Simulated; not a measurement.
**Nudged elastic band run: ClF$_{2}$GeH**

input.yaml

```yaml
crystal:
  periodic: [false, false, false]
  atoms:
    - { symbol: Ge, position_ang: [0.370702, 0.0, 0.116978] }
    - { symbol: Cl, position_ang: [0.651773, 0.0, 2.239816] }
    - { symbol: H, position_ang: [1.680318, 0.0, -0.686262] }
    - { symbol: F, position_ang: [-0.597147, 1.382647, -0.301516] }
    - { symbol: F, position_ang: [-0.597147, -1.382647, -0.301516] }
basis:
  gaussian: { orbitals: def2-SVP }
hamiltonian:
  xc: pbe
  dispersion: d4
neb:
  order_check: false
  images: 7
  f_tol: 0.05
  max_iterations: 60
  final_atoms:
    - { symbol: Ge, position_ang: [-0.26058535, 0.00857167, -0.89510931] }
    - { symbol: Cl, position_ang: [1.55715237, 0.00680615, 1.56485761] }
    - { symbol: H, position_ang: [2.63926506, -0.01447143, 0.84625124] }
    - { symbol: F, position_ang: [-1.21951104, 1.33716019, -0.21468417] }
    - { symbol: F, position_ang: [-1.20782204, -1.33806657, -0.23381537] }
  initial_path:
    images:
      - { positions_ang: [[0.370702, 0.0, 0.116978], [0.651773, 0.0, 2.239816], [1.680318, 0.0, -0.686262], [-0.597147, 1.382647, -0.301516], [-0.597147, -1.382647, -0.301516]] }
      - { positions_ang: [[0.27821066, 0.0, 0.08747413], [0.8248083, 0.0, 2.18283674], [1.69551687, 0.0, -0.46895759], [-0.64501842, 1.37971025, -0.36692664], [-0.64501842, -1.37971025, -0.36692664]] }
      - { positions_ang: [[0.18571933, 0.0, 0.05797026], [0.99784359, 0.0, 2.12585747], [1.71071575, 0.0, -0.25165318], [-0.69288983, 1.3767735, -0.43233728], [-0.69288983, -1.3767735, -0.43233728]] }
      - { positions_ang: [[0.09322799, 0.0, 0.0284664], [1.17087889, 0.0, 2.06887821], [1.72591462, 0.0, -0.03434877], [-0.74076125, 1.37383675, -0.49774792], [-0.74076125, -1.37383675, -0.49774792]] }
      - { positions_ang: [[0.00073666, 0.0, -0.00103747], [1.34391418, 0.0, 2.01189895], [1.74111349, 0.0, 0.18295564], [-0.78863267, 1.3709, -0.56315856], [-0.78863267, -1.3709, -0.56315856]] }
      - { positions_ang: [[-0.06459384, 0.00214292, -0.22455543], [1.39722373, 0.00170154, 1.90013861], [1.96565138, -0.00361786, 0.34877954], [-0.89635226, 1.36246505, -0.47603996], [-0.89343001, -1.36269164, -0.48082276]] }
      - { positions_ang: [[-0.12992435, 0.00428584, -0.44807339], [1.45053328, 0.00340307, 1.78837828], [2.19018928, -0.00723572, 0.51460344], [-1.00407185, 1.35403009, -0.38892137], [-0.99822735, -1.35448329, -0.39848697]] }
      - { positions_ang: [[-0.19525485, 0.00642875, -0.67159135], [1.50384282, 0.00510461, 1.67661794], [2.41472717, -0.01085357, 0.68042734], [-1.11179145, 1.34559514, -0.30180277], [-1.10302469, -1.34627493, -0.31615117]] }
      - { positions_ang: [[-0.26058535, 0.00857167, -0.89510931], [1.55715237, 0.00680615, 1.56485761], [2.63926506, -0.01447143, 0.84625124], [-1.21951104, 1.33716019, -0.21468417], [-1.20782204, -1.33806657, -0.23381537]] }
```

Run as:

```bash
$ dft run input.yaml --threads 1 --pin off --max-ram 2048MiB --backend cpu --events-out ev --progress --plain --runs-dir out
```

Output, in part (warnings, iteration lines, the closing report on the highest movable image, with atoms numbered from 0):

```
NEB end point (image 0): max|allowed force component| = 5.666e-3 eV/Å (the criterion of neb.relax_end_points is 1.000e-2)
NEB end point (image 8): max|allowed force component| = 1.748e-2 eV/Å (the criterion of neb.relax_end_points is 1.000e-2)
NEB iter   1: max|band force component| = 8.589e0 eV/Å  barrier→ = 3.3700 eV  barrier← = 2.5535 eV  Δτ_max = 0.1931 Å  (244 SCF iters)
NEB iter   2: max|band force component| = 4.174e0 eV/Å  barrier→ = 2.1340 eV  barrier← = 1.3175 eV  Δτ_max = 0.1982 Å  (207 SCF iters)
NEB iter   3: max|band force component| = 1.468e0 eV/Å  barrier→ = 2.0269 eV  barrier← = 1.2103 eV  Δτ_max = 0.1890 Å  (208 SCF iters)
NEB iter   4: max|band force component| = 9.710e-1 eV/Å  barrier→ = 1.8024 eV  barrier← = 0.9859 eV  Δτ_max = 0.0797 Å  (207 SCF iters)
NEB iter   5: max|band force component| = 5.145e-1 eV/Å  barrier→ = 1.7803 eV  barrier← = 0.9637 eV  Δτ_max = 0.0625 Å  (186 SCF iters)
NEB iter   6: max|band force component| = 9.985e-1 eV/Å  barrier→ = 1.7891 eV  barrier← = 0.9726 eV  CI = image 4  Δτ_max = 0.1298 Å  (178 SCF iters)
NEB iter   7: max|band force component| = 4.546e-1 eV/Å  barrier→ = 1.9256 eV  barrier← = 1.1090 eV  CI = image 4  Δτ_max = 0.0264 Å  (194 SCF iters)
NEB iter   8: max|band force component| = 3.110e-1 eV/Å  barrier→ = 1.9163 eV  barrier← = 1.0998 eV  CI = image 4  Δτ_max = 0.0168 Å  (175 SCF iters)
NEB iter   9: max|band force component| = 5.790e-2 eV/Å  barrier→ = 1.9160 eV  barrier← = 1.0994 eV  CI = image 4  Δτ_max = 0.0035 Å  (178 SCF iters)
NEB iter  10: max|band force component| = 4.292e-2 eV/Å  barrier→ = 1.9157 eV  barrier← = 1.0992 eV  CI = image 4  Δτ_max = 0.0000 Å  (342 SCF iters)
Total energy: -74457.91415777 eV, -2736.2778759112 hartree
Atom 0 at     0.250851     0.000676    -0.352923 Å, force     0.021385    -0.002019     0.036927 eV/Å
Atom 1 at     1.153185    -0.000556     1.927913 Å, force    -0.016053    -0.000128    -0.034242 eV/Å
Atom 2 at     1.763422    -0.000160     0.244045 Å, force     0.004981     0.001116    -0.002086 eV/Å
Atom 3 at    -0.830298     1.375061    -0.375023 Å, force    -0.004991    -0.010696    -0.000194 eV/Å
Atom 4 at    -0.828661    -1.375020    -0.376512 Å, force    -0.005322     0.011727    -0.000406 eV/Å
Dipole moment:     0.376701     0.000557    -0.305226 e Å
```

The run converged. A vibrational analysis at the climbing image gives one clearly imaginary mode, 938i cm⁻¹: a first-order saddle point. The orbitals stay closed-shell, which can raise the energy where a bond breaks towards radicals; this wasn't checked here.

Final band (atoms are numbered from 1 in the order of the input):

| image | path coordinate (Å) | energy (eV) | Ge1–Cl2 (Å) | Ge1–H3 (Å) | Cl2–H3 (Å) |
| --- | --- | --- | --- | --- | --- |
| 0 | 0.00 | 0.00 | 2.14 | 1.54 | 3.10 |
| 1 | 0.33 | 0.14 | 2.14 | 1.53 | 2.80 |
| 2 | 0.66 | 0.62 | 2.18 | 1.53 | 2.45 |
| 3 | 0.98 | 1.44 | 2.28 | 1.54 | 2.11 |
| 4 | 1.31 | 1.92 | 2.45 | 1.63 | 1.79 |
| 5 | 1.72 | 1.34 | 2.68 | 1.92 | 1.41 |
| 6 | 2.12 | 0.96 | 2.96 | 2.42 | 1.31 |
| 7 | 2.53 | 0.85 | 3.00 | 2.90 | 1.30 |
| 8 | 2.93 | 0.82 | 3.06 | 3.38 | 1.30 |

The run took 72 s on 1 thread of Intel(R) Xeon(R) 6975P-C (Granite Rapids) (shared host), peak memory 0.14 GiB.
